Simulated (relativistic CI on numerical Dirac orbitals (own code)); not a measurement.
# Po⁶⁶⁺: one ion under different settings

Aim: see what numerical and physical settings do to the SCF, the total energy and the lowest levels of Po⁶⁶⁺.

Program: relativistic CI on numerical Dirac orbitals (own code) version 3. Level of theory: Dirac-Coulomb-Breit CI, KLI orbitals optimised for each configuration, model QED (radiative potential, 1s self-energy scaled to tabulated hydrogen-like ionisation energies), numerical settings as typed. These are calculated values, not measurements, unless marked.

**1. Starting point**

```
ion            : Po⁶⁶⁺ (Po LXVII)
nuclear charge : 84
electrons      : 18
isotope        : A = 209
```

**2. A try**

Settings, as recorded:

```ini
atom Po  Z=84  charge=66  electrons=18
nucleus A=209  rms_radius_fm=5.5628
hamiltonian dirac-coulomb  breit=on  qed=on  c_scale=0.4
orbitals kli  potential=per-configuration
slater_scale 1
correlation none
mixing on
grid step=0.0125 r_max=2.1
scf mixing=0.4 start=green max_iterations=86 tolerance=2e-08 node_fill=0.05
configurations
  [Ne] 3s2 3p6
  [Ne] 3s2 3p5 3d
  [Ne] 3s2 3p4 3d2
end
```

Run with:

```console
$ python run_levels.py task.json out
```

The settings of every run stand in task.json; they run in order.

Main fields of the result record, rounded:

```text
{
  "status": "not_converged",
  "warnings": ["SCF of 1s2 2s2 2p6 3s2 3p6 stopped: an orbital could not be found"],
  "scf_steps of the first configuration [iteration, E_Ha, residual, outer_eigenvalue_Ha]": [
    [0, "-", "-", "1s not found"]
  ]
}
```

It took 0.0027 s on 1 thread, shared host.

Diagnosis: the run ended without a result. The search found no bound 1s orbital, so the SCF stopped before its first step. The input had speed-of-light factor 0.4. The cure is to restore the usual settings.

**3. The mended input**

Settings, as recorded:

```ini
atom Po  Z=84  charge=66  electrons=18
nucleus A=209  rms_radius_fm=5.5628
hamiltonian dirac-coulomb  breit=on  qed=on  c_scale=1
orbitals kli  potential=per-configuration
slater_scale 1
correlation none
mixing on
grid step=0.0125 r_max=2.1
scf mixing=0.4 start=green max_iterations=150 tolerance=2e-08 node_fill=0.05
configurations
  [Ne] 3s2 3p6
  [Ne] 3s2 3p5 3d
  [Ne] 3s2 3p4 3d2
end
```

Result record:

```text
{
  "status": "converged",
  "levels [i, E_cm, J2, conf, term, w_term, w_jj]": [
    [0, 0, 0, "3p6", "1S", 0.9912, 0.9912],
    [1, 2342247.9, 0, "3p5 3d", "3P*", 1, 1],
    [2, 2457571.4, 2, "3p5 3d", "3P*", 0.6413, 0.9811],
    [3, 2484899.4, 6, "3p5 3d", "3F*", 0.5484, 0.9996],
    [4, 2527461.6, 4, "3p5 3d", "3D*", 0.5336, 0.9989],
    [5, 3556016.8, 8, "3p5 3d", "3F*", 1, 1],
    [6, 3610538.8, 4, "3p5 3d", "1D*", 0.4667, 0.9985],
    [7, 3716604.5, 6, "3p5 3d", "3D*", 0.7028, 0.9998],
    [8, 3999558.6, 2, "3p5 3d", "1P*", 0.5629, 0.9737],
    [9, 4726119, 0, "3p4 3d2", "5D", 0.449, 0.9985],
    [10, 4814870.7, 2, "3p4 3d2", "5D", 0.3723, 0.9821],
    [11, 4831581.3, 6, "3p4 3d2", "3F", 0.2241, 0.9925],
    [12, 4852268.2, 4, "3p4 3d2", "3F", 0.2225, 0.9725],
    [13, 4877986.1, 8, "3p4 3d2", "3G", 0.227, 0.99],
    "... 16 more rows left out ..."
  ],
  "total_energy [Ha]": -17245.673023,
  "n_levels_all": 124,
  "overlap": 2.8216e-12,
  "scf_iterations": [8, 9, 8],
  "orbital_energies [Ha]": {"1s": -3617.32, "2s": -811.397, "2p1/2": -789.779, "2p3/2": -698.126, "3s": -319.464, "3p1/2": -311.094, "3p3/2": -287.163},
  "configurations [conf, odd, states, E_av_Ha, breit_Ha, qed_Ha]": [
    ["3p6", 0, 1, -17287.02539, 23.2, 18.54],
    ["3p5 3d", 1, 60, -17264.68994, 22.95, 18.49],
    ["3p4 3d2", 0, 675, -17241.98262, 22.71, 18.45]
  ],
  "scf_steps of the first configuration [iteration, E_Ha, residual, outer_eigenvalue_Ha]": [
    [1, -17225.13431, 5.84, -361],
    [2, -17265.69086, 3.45, -329.2],
    [3, -17287.01735, 0.0678, -287.3],
    [4, -17287.02281, 0.0243, -287.4],
    [5, -17287.0254, 0.000243, -287.2],
    [6, -17287.02539, 2.9e-05, -287.2],
    [7, -17287.02539, 1.93e-06, -287.2],
    [8, -17287.02539, 1.97e-08, -287.2]
  ]
}
```

Wall time 0.14 s (1 thread, shared host).

**4. Speed-of-light factor 2**

Changes to the settings of step 3:

```diff
@@ -2,3 +2,3 @@
 nucleus A=209  rms_radius_fm=5.5628
-hamiltonian dirac-coulomb  breit=on  qed=on  c_scale=1
+hamiltonian dirac-coulomb  breit=on  qed=on  c_scale=2
 orbitals kli  potential=per-configuration
```

Result record:

```text
{
  "status": "converged",
  "levels [i, E_cm, J2, conf, term, w_term]": [
    [0, 0, 0, "3p6", "1S", 0.9838],
    [1, 2238322.4, 0, "3p5 3d", "3P*", 1],
    [2, 2319342.5, 2, "3p5 3d", "3P*", 0.7867],
    [3, 2386542.1, 6, "3p5 3d", "3F*", 0.597],
    [4, 2418249.1, 4, "3p5 3d", "3D*", 0.5185],
    [5, 2600546.5, 8, "3p5 3d", "3F*", 1],
    [6, 2642655.8, 4, "3p5 3d", "1D*", 0.4564],
    [7, 2753385.2, 6, "3p5 3d", "3D*", 0.6794],
    "... 22 more rows left out ..."
  ],
  "total_energy [Ha]": -16096.153603,
  "n_levels_all": 124,
  "overlap": 4.74458e-12,
  "scf_iterations": [8, 9, 8],
  "orbital_energies [Ha]": {"1s": -3326.12, "2s": -728.751, "2p1/2": -711.305, "2p3/2": -692.583, "3s": -294.457, "3p1/2": -287.461, "3p3/2": -282.59},
  "configurations [conf, odd, states, E_av_Ha, breit_Ha, qed_Ha]": [
    ["3p6", 0, 1, -16110.96778, 5.256, 10.07],
    ["3p5 3d", 1, 60, -16098.01964, 5.199, 10.04],
    ["3p4 3d2", 0, 675, -16084.69149, 5.145, 10]
  ],
  "scf_steps of the first configuration [iteration, E_Ha, residual, outer_eigenvalue_Ha]": [
    [1, -16060.43785, 5.26, -351.4],
    [2, -16093.43886, 3.12, -321.9],
    [3, -16110.9614, 0.0526, -282.7],
    [4, -16110.96663, 0.0183, -282.8],
    [5, -16110.96778, 7.09e-05, -282.6],
    [6, -16110.96778, 2.14e-05, -282.6],
    [7, -16110.96778, 7.65e-07, -282.6],
    [8, -16110.96778, 5.98e-09, -282.6]
  ]
}
```

Run time: 0.14 s. Hardware: 1 thread, shared host.

A changed speed of light describes a fictitious ion. The QED potentials keep the true α.

**5. Iteration limit 20, grid step 0.03**

Settings, as recorded:

```ini
atom Po  Z=84  charge=66  electrons=18
nucleus A=209  rms_radius_fm=5.5628
hamiltonian dirac-coulomb  breit=on  qed=on  c_scale=1
orbitals kli  potential=per-configuration
slater_scale 1
correlation none
mixing on
grid step=0.03 r_max=2.1
scf mixing=0.4 start=green max_iterations=20 tolerance=2e-08 node_fill=0.05
configurations
  [Ne] 3s2 3p6
  [Ne] 3s2 3p5 3d
  [Ne] 3s2 3p4 3d2
end
```

Result record:

```text
{
  "status": "converged",
  "levels [i, E_cm, J2, conf, term, w_term]": [
    [0, 0, 0, "3p6", "1S", 0.9912],
    [1, 2342247.4, 0, "3p5 3d", "3P*", 1],
    [2, 2457571, 2, "3p5 3d", "3P*", 0.6413],
    [3, 2484899, 6, "3p5 3d", "3F*", 0.5484],
    [4, 2527461.1, 4, "3p5 3d", "3D*", 0.5336],
    [5, 3556016.6, 8, "3p5 3d", "3F*", 1],
    [6, 3610538.6, 4, "3p5 3d", "1D*", 0.4667],
    [7, 3716604.3, 6, "3p5 3d", "3D*", 0.7028],
    "... 22 more rows left out ..."
  ],
  "total_energy [Ha]": -17245.672679,
  "n_levels_all": 124,
  "overlap": 1.52304e-09,
  "scf_iterations": [9, 8, 8],
  "orbital_energies [Ha]": {"1s": -3617.32, "2s": -811.397, "2p1/2": -789.779, "2p3/2": -698.126, "3s": -319.464, "3p1/2": -311.094, "3p3/2": -287.163},
  "configurations [conf, odd, states, E_av_Ha, breit_Ha, qed_Ha]": [
    ["3p6", 0, 1, -17287.02492, 23.2, 18.54],
    ["3p5 3d", 1, 60, -17264.68947, 22.95, 18.49],
    ["3p4 3d2", 0, 675, -17241.98215, 22.71, 18.45]
  ],
  "scf_steps of the first configuration [iteration, E_Ha, residual, outer_eigenvalue_Ha]": [
    [1, -17225.13383, 5.84, -361],
    [2, -17265.69038, 3.45, -329.2],
    [3, -17287.01688, 0.0677, -287.3],
    [4, -17287.02237, 0.0241, -287.4],
    [5, -17287.02492, 0.000194, -287.2],
    [6, -17287.02492, 1.7e-05, -287.2],
    [7, -17287.02492, 2.23e-06, -287.2],
    [8, -17287.02492, 2.01e-08, -287.2],
    [9, -17287.02492, 7.39e-09, -287.2]
  ]
}
```

Run time: 0.09 s. Hardware: 1 thread, shared host.

**6. QED terms off**

Settings, as recorded:

```ini
atom Po  Z=84  charge=66  electrons=18
nucleus A=209  rms_radius_fm=5.5628
hamiltonian dirac-coulomb  breit=on  qed=off  c_scale=1
orbitals kli  potential=per-configuration
slater_scale 1
correlation none
mixing on
grid step=0.0125 r_max=2.1
scf mixing=0.4 start=green max_iterations=150 tolerance=2e-08 node_fill=0.05
configurations
  [Ne] 3s2 3p6
  [Ne] 3s2 3p5 3d
  [Ne] 3s2 3p4 3d2
end
```

Result record:

```text
{
  "status": "converged",
  "levels [i, E_cm, J2, conf, term, w_term]": [
    [0, 0, 0, "3p6", "1S", 0.9913],
    [1, 2354605.3, 0, "3p5 3d", "3P*", 1],
    [2, 2469877.5, 2, "3p5 3d", "3P*", 0.6415],
    [3, 2497255.4, 6, "3p5 3d", "3F*", 0.5485],
    [4, 2539815.7, 4, "3p5 3d", "3D*", 0.5336],
    [5, 3565666.7, 8, "3p5 3d", "3F*", 1],
    [6, 3620189.7, 4, "3p5 3d", "1D*", 0.4668],
    [7, 3726254.8, 6, "3p5 3d", "3D*", 0.7028],
    "... 22 more rows left out ..."
  ],
  "total_energy [Ha]": -17264.211046,
  "n_levels_all": 124,
  "overlap": 2.8216e-12,
  "scf_iterations": [8, 9, 8],
  "orbital_energies [Ha]": {"1s": -3617.32, "2s": -811.397, "2p1/2": -789.779, "2p3/2": -698.126, "3s": -319.464, "3p1/2": -311.094, "3p3/2": -287.163},
  "configurations [conf, odd, states, E_av_Ha, breit_Ha, qed_Ha]": [
    ["3p6", 0, 1, -17287.02539, 23.2, 0],
    ["3p5 3d", 1, 60, -17264.68994, 22.95, 0],
    ["3p4 3d2", 0, 675, -17241.98262, 22.71, 0]
  ],
  "scf_steps of the first configuration [iteration, E_Ha, residual, outer_eigenvalue_Ha]": [
    [1, -17225.13431, 5.84, -361],
    [2, -17265.69086, 3.45, -329.2],
    [3, -17287.01735, 0.0678, -287.3],
    [4, -17287.02281, 0.0243, -287.4],
    [5, -17287.0254, 0.000243, -287.2],
    [6, -17287.02539, 2.9e-05, -287.2],
    [7, -17287.02539, 1.93e-06, -287.2],
    [8, -17287.02539, 1.97e-08, -287.2]
  ]
}
```

Run time: 0.1 s. Hardware: 1 thread, shared host.

**7. Node fill 0, potential mixing 0.1**

Settings, as recorded:

```ini
atom Po  Z=84  charge=66  electrons=18
nucleus A=209  rms_radius_fm=5.5628
hamiltonian dirac-coulomb  breit=on  qed=on  c_scale=1
orbitals kli  potential=per-configuration
slater_scale 1
correlation none
mixing on
grid step=0.0125 r_max=2.1
scf mixing=0.1 start=green max_iterations=150 tolerance=2e-08 node_fill=0
configurations
  [Ne] 3s2 3p6
  [Ne] 3s2 3p5 3d
  [Ne] 3s2 3p4 3d2
end
```

Result record:

```text
{
  "status": "converged",
  "levels [i, E_cm, J2, conf, term, w_term]": [
    [0, 0, 0, "3p6", "1S", 0.9912],
    [1, 2342344.2, 0, "3p5 3d", "3P*", 1],
    [2, 2457672.9, 2, "3p5 3d", "3P*", 0.6413],
    [3, 2485001.1, 6, "3p5 3d", "3F*", 0.5485],
    [4, 2527583.2, 4, "3p5 3d", "3D*", 0.5336],
    [5, 3555962.8, 8, "3p5 3d", "3F*", 1],
    [6, 3610499.2, 4, "3p5 3d", "1D*", 0.4667],
    [7, 3716577.6, 6, "3p5 3d", "3D*", 0.7028],
    "... 22 more rows left out ..."
  ],
  "total_energy [Ha]": -17245.663143,
  "n_levels_all": 124,
  "overlap": 2.86086e-12,
  "scf_iterations": [12, 11, 11],
  "orbital_energies [Ha]": {"1s": -3617.97, "2s": -811.716, "2p1/2": -790.14, "2p3/2": -698.447, "3s": -319.538, "3p1/2": -311.187, "3p3/2": -287.238},
  "configurations [conf, odd, states, E_av_Ha, breit_Ha, qed_Ha]": [
    ["3p6", 0, 1, -17287.02388, 23.21, 18.54],
    ["3p5 3d", 1, 60, -17264.68854, 22.96, 18.5],
    ["3p4 3d2", 0, 675, -17241.98135, 22.71, 18.45]
  ],
  "scf_steps of the first configuration [iteration, E_Ha, residual, outer_eigenvalue_Ha]": [
    [1, -17225.13431, 5.82, -361],
    [2, -17237.04868, 5.24, -352.9],
    [3, -17287.00518, 0.106, -287.4],
    [4, -17287.02477, 0.0492, -287.9],
    [5, -17287.02396, 0.000879, -287.2],
    [6, -17287.02388, 0.000211, -287.2],
    [7, -17287.02388, 1.79e-05, -287.2],
    [8, -17287.02388, 2.74e-06, -287.2],
    [9, -17287.02388, 2.08e-06, -287.2],
    [10, -17287.02388, 1.73e-07, -287.2],
    [11, -17287.02388, 6.2e-08, -287.2],
    [12, -17287.02388, 3.51e-10, -287.2]
  ]
}
```

Wall time 0.15 s (1 thread, shared host).

**8. The runs side by side**

| setting | total energy less usual (Ha) | largest shift of a level among the lowest eight of both runs, same label and place (cm⁻¹) | SCF iterations | time | lowest level | kind of change |
| --- | --- | --- | --- | --- | --- | --- |
| usual | 0 | 0 | 25 | 0.14 s | 3p6 1S0 | - |
| speed-of-light factor 2 | 1.15e+03 | 968000 | 25 | 0.14 s | 3p6 1S0 | unphysical constant |
| iteration limit 20, grid step 0.03 | 0.000344 | 0.458 | 25 | 0.09 s | 3p6 1S0 | numerical |
| QED terms off | -18.5 | 12400 | 25 | 0.1 s | 3p6 1S0 | model term |
| node fill 0, potential mixing 0.1 | 0.00988 | 122 | 34 | 0.15 s | 3p6 1S0 | numerical |

**9. Results**

| quantity | value |
| --- | --- |
| lowest level, usual settings | 3p6 1S0 |
| total energy | -17245.6730 Ha |
| first excitation | 290.40 eV |
| runs without a result | 1 |

**Reading.** Among the runs whose levels can be followed, they move most under «speed-of-light factor 2» (unphysical constant), by up to 968000 cm⁻¹ among the lowest eight. Only the listed configurations are in the model.
